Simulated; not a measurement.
Reactions of `ClCC1=CN1`.

Gas-phase electronic energies from the program, PBE0-D4/def2-TZVP geometries. CBS: MP2 limit from def2 TZ/QZ plus the TZ coupled-cluster correction, frozen cores. This one scheme is used for every species, atoms too. DFT in def2-TZVPP. B3LYP here is the variant with VWN-RPA as its local correlation; programs differ in this. No spin–orbit coupling; open shells (•) take unrestricted orbitals. Spin–orbit coupling would lower the free atoms: a little for C, Cl. One conformer a species, not always the lowest.

| reaction | CCSD(T)/CBS(def2) (kcal/mol) |
| --- | --- |
| `ClCC1=CN1` + `[SiH3]S` → `[SiH3]SC1=CN1` + `CCl` | 1.3 |
| `ClCC1=CN1` + propane → `CCCCCl` + `C1=CN1` | 2.6 |
| `ClCC1=CN1` → 3 C• + Cl• + 4 H• + N• | ? |
| `ClCC1=CN1` → `N=C1CC1Cl` | -33.5 |
| `ClCC1=CN1` + NH₃ → `NC1=CN1` + `CCl` | ? |
| `ClCC1=CN1` + HCl → `ClCCl` + `C1=CN1` | 13.4 |
| `ClCC1=CN1` → `ClC1=NCC1` | ? |
| `ClCC1=CN1` → `CN=C=CCl` | -38.0 |
| `ClCC1=CN1` + H₂ → `CC1=CN1` + HCl | -22.4 |

(1) Fill in the missing values. (Best estimate.)

Largest T1 diagnostic: 0.015, for `NC1=CN1`.

Results:

(1) Computed: `ClCC1=CN1` → 3 C• + Cl• + 4 H• + N•: +810.2 kcal/mol; `ClCC1=CN1` + NH₃ → `NC1=CN1` + `CCl`: +3.6 kcal/mol; `ClCC1=CN1` → `ClC1=NCC1`: -49.6 kcal/mol.

Wall times of runs on species here (2 to 14 atoms): PBE0-D4/def2-TZVPP single point (16 runs), 0.05 to 11 s each; PBE0-D4/def2-TZVP vibrational analysis (15 runs), 0.15 s to 4.6 min each. They ran on 2 to 4 threads of various AMD EPYC, Arm Neoverse and Intel Xeon processors (where recorded). Some hosts were shared, and the program was a development build.
